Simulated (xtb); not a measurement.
xtb was given this input:
```
$ xtb mol.xyz --gfn 0 --etemp 10 --json

# file mol.xyz
14

O      0.87537310     1.89876563    -0.35725549
C      0.37959572     0.82337841    -0.15491983
C      1.12822729    -0.48061669     0.02883662
C      0.06033799    -1.56791212    -0.04754620
C     -1.19163010    -0.88596563     0.50924683
C     -1.10303578     0.53525941    -0.03911772
H      1.92578836    -0.58504964    -0.70535867
H      1.59131385    -0.45285207     1.01834905
H      0.33028268    -2.46089812     0.51376258
H     -0.10497291    -1.85408406    -1.08762352
H     -1.14947978    -0.86694046     1.59958820
H     -2.10743946    -1.39392016     0.21152703
H     -1.52542668     0.59576747    -1.04523879
H     -1.60402156     1.28299175     0.57403985
```

Q: What total energy (a free energy at this electronic temperature) does GFN0-xTB in xtb give?

A: -18.2747 Eh

Q: Estimate the HOMO-LUMO gap that GFN0-xTB returns for this input.

A: 3.65 eV

Q: Estimate the partial charges in atom order that GFN0-xTB returns for this input.

A: O1 -0.54, C2 0.41, C3 -0.21, C4 -0.15, C5 -0.15, C6 -0.21, H7 0.12, H8 0.11, H9 0.09, H10 0.10, H11 0.10, H12 0.09, H13 0.11, H14 0.12
